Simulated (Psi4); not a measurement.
C$_{4}$H$_{12}$Cl$_{2}$In$_{2}$, singlet, geometry from GFN2-xTB (such geometries of metal compounds can be far from the true shape) (all electrons, no relativity). Base run: PBE0/3-21G run with Psi4.

Input for Psi4:
```
memory 2 GB

molecule {
0 1
  In    1.89096185   -0.00488141    0.01005390
  In   -1.88991289    0.00471169   -0.00913593
  Cl    0.00410122    1.69139613   -0.00408697
  C     2.47677486   -0.00824460    2.15225982
  H     2.94577769   -0.95734626    2.40256904
  H     1.57316766    0.12374686    2.74483768
  H     3.16930646    0.80615790    2.35207604
  C     2.50488766   -0.00435761   -2.12423975
  H     3.15169461   -0.85501649   -2.32650427
  H     3.03131128    0.91905587   -2.35557973
  H     1.60312686   -0.07573299   -2.72994236
  Cl   -0.00379857   -1.69197759   -0.00280492
  C    -2.49776464    0.01219372    2.12694905
  H    -3.20867488   -0.78853406    2.31713529
  H    -2.95032858    0.96996773    2.37470186
  H    -1.60349268   -0.13934638    2.72897735
  C    -2.48952997    0.00220526   -2.14725077
  H    -3.01495375   -0.92128757   -2.38064291
  H    -1.58452721    0.07296042   -2.74812521
  H    -3.13515913    0.85279603   -2.35363062
}

set basis 3-21g
set scf_type pk

energy('pbe0')
print_variables()
```

Variants of this job, named by their change:

```json
[
 {"change": "base", "E (Eh)": "-12508.87389", "dipole (D)": "0.02", "core-seconds (rough)": "20"},
 {"change": "functional = hf (with energy('scf'))", "E (Eh)": "-12502.57885", "dipole (D)": "0.02", "core-seconds (rough)": "7"},
 {"change": "functional = scan", "E (Eh)": "-12510.66274", "dipole (D)": "0.02", "core-seconds (rough)": "30"},
 {"change": "functional = tpssh", "E (Eh)": "-12509.63332", "dipole (D)": "0.02", "core-seconds (rough)": "30"},
 {"change": "functional = svwn", "E (Eh)": "(withheld)", "dipole (D)": "0.01", "core-seconds (rough)": "20"},
 {"change": "functional = cam-b3lyp", "E (Eh)": "-12510.47435", "dipole (D)": "0.02", "core-seconds (rough)": "40"},
 {"change": "functional = m06-l", "E (Eh)": "-12509.82483", "dipole (D)": "0.02", "core-seconds (rough)": "30"},
 {"change": "functional = r2scan", "E (Eh)": "-12509.70224", "dipole (D)": "0.02", "core-seconds (rough)": "30"},
 {"change": "functional = m06", "E (Eh)": "(withheld)", "dipole (D)": "0.02", "core-seconds (rough)": "30"},
 {"change": "functional = wb97x", "E (Eh)": "(withheld)", "dipole (D)": "0.02", "core-seconds (rough)": "40"},
 {"change": "functional = pbe", "E (Eh)": "-12508.41082", "dipole (D)": "0.01", "core-seconds (rough)": "20"},
 {"change": "functional = m11", "E (Eh)": "(withheld)", "dipole (D)": "0.02", "core-seconds (rough)": "40"},
 {"change": "functional = b3lyp5", "E (Eh)": "-12509.54894", "dipole (D)": "0.02", "core-seconds (rough)": "20"}
]
```

Q: Fill in the missing entries.

A: 
- functional = svwn, E (Eh): -12498.50038
- functional = m06, E (Eh): -12509.75812
- functional = wb97x, E (Eh): -12510.23604
- functional = m11, E (Eh): -12507.68800

Absolute energies of different levels of theory aren't comparable as measures of quality.
